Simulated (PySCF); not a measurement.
Intended: C3H7O (SMILES CC(C)=[OH+]), charge +1, singlet, geometry from GFN2-xTB, B3LYP/STO-3G in PySCF.

PySCF was given this input:
```python
from pyscf import gto, scf, dft

mol = gto.M(
    atom='''
O 
C  1 1.268982
C  2 1.460498 1 122.461555
C  2 1.459957 1 116.773647 3 179.586973
H  3 1.089747 2 113.283602 1 -20.820470
H  4 1.088922 2 111.543480 1 -20.055565
H  3 1.089415 5 110.397676 2 126.268689
H  3 1.096716 7 105.347270 5 -115.594307
H  4 1.088619 6 111.620213 2 126.310276
H  4 1.096298 9 106.028989 6 -116.024773
H  1 0.978543 2 117.881332 4 -178.455513
''',
    basis='sto-3g',
    charge=1,
    spin=1,
    verbose=4,
)

mf = dft.RKS(mol)
mf.xc = 'b3lyp'
mf.kernel()
mf.analyze()
```

The log (banner, timings and long lists left out):

```
Traceback (most recent call last):
  File "input.py", line 3, in <module>
  File "site-packages/pyscf/gto/mole.py", line 119, in M
  File "site-packages/pyscf/gto/mole.py", line 2604, in build
  File "site-packages/pyscf/gto/mole.py", line 2392, in nelec
RuntimeError: Electron number 32 and spin 1 are not consistent
Note mol.spin = 2S = Nalpha - Nbeta, not 2S+1
```

Q: Why isn't this the intended calculation, and what should change?

A: spin was given the multiplicity 2S+1, but PySCF reads 2S. The program stops before any SCF cycle: `RuntimeError: Electron number 32 and spin 1 are not consistent`. Mend: spin=0.
```diff
     charge=1,
-    spin=1,
+    spin=0,
 )
```
The mended run converges to -191.04803 Eh.
